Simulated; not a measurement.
Reactions of `FC(F)(F)[SiH2]Cl`.

Isolated molecules relaxed with PBE0-D4/def2-TZVP; ΔE leaves out vibrations. CCSD(T)/CBS adds triple-zeta CCSD(T) − MP2 to the extrapolated MP2 energy (def2 sets, frozen cores). This one scheme is used for every species. Elements past krypton have def2 core potentials. For Ge, Te outer-core shells are correlated without core-valence functions, which leaves a few kJ/mol of doubt a bond. Scalar relativity is left out up to krypton. One conformer a species, not always the lowest.

Problem. Order these by ΔE at CCSD(T)/CBS, lowest first. (Estimate.)
A. `FC(F)(F)[SiH2]Cl` + H₂Te → `FC(F)(F)[TeH]` + `[SiH3]Cl`
B. `FC(F)(F)[SiH2]Cl` + `CN[SiH2]O` → `CN([SiH2]O)[SiH2]Cl` + `FC(F)F`
C. `FC(F)(F)[SiH2]Cl` + `F[SiH2]C#[C][GeH3]` → `F[SiH2]C#C[SiH2]Cl` + `F[C](F)(F)[GeH3]`
D. `FC(F)(F)[SiH2]Cl` → `FC(F)(F)Cl` + `[SiH2]`
E. `FC(F)(F)[SiH2]Cl` → `FC(F)F` + `[SiH]Cl`
F. `FC(F)(F)[SiH2]Cl` + `CNC` → `CNC[SiH2]Cl` + `FC(F)F`
G. `FC(F)(F)[SiH2]Cl` + CH₄ → `C[SiH2]C(F)(F)F` + HCl

Solution. B (-1.09 eV), F (-0.28 eV), C (-0.14 eV), A (+0.28 eV), G (+0.93 eV), E (+1.64 eV), D (+3.83 eV).

Largest T1 diagnostic: 0.014, for `[SiH2]`.

Wall times of runs on species here: PBE0-D4/def2-TZVP vibrational analysis (16 runs), 0.9 s to 9 min each. They ran on 2 to 4 threads of various Arm Neoverse and Intel Xeon processors (where recorded). Some shared hosts; development build.
